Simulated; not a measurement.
The numbers below are computed, except where a source is named.
Spin polarisation of the 6d4 shell in Bh3+. Start: [Rn] 5f14 6d(up 2, down 2); electrons of 6d are moved from spin down to spin up, other shells keep equal spins. Code: a radial shooting solver on a logarithmic mesh with Libxc functionals. Model: scalar-relativistic Kohn-Sham, r2SCAN, spin-polarised, spherical densities, finite nucleus; meta-GGA in the generalised Kohn-Sham scheme; Fermi nuclear charge, rms radius of each element as measured or else 0.836 A^(1/3) + 0.57 fm.

moment (Bohr magnetons)  E - E(0) (eV)  e(6d up) (eV)  e(6d down) (eV)  5f down minus up (eV)
0                                0.000        -30.735          -30.735                 0.000
1                               -0.236        -31.181          -30.237                  0.134
2                               -0.947        -31.579          -29.674                  0.270
3                               -2.148        -31.933          -29.018                  0.408
4                               -3.893        -32.248          -28.083                  0.553

At moment 4 the spin-polarisation energy is -3.893 eV and the 6d exchange splitting 4.165 eV, that is 1.041 eV per Bohr magneton; E = -I m^2/4 would give I = 0.973 eV.

Timing: 5 timed runs behind this took 0.39 to 0.4 s of wall time each (median 0.39 s), on one thread (processor not recorded).
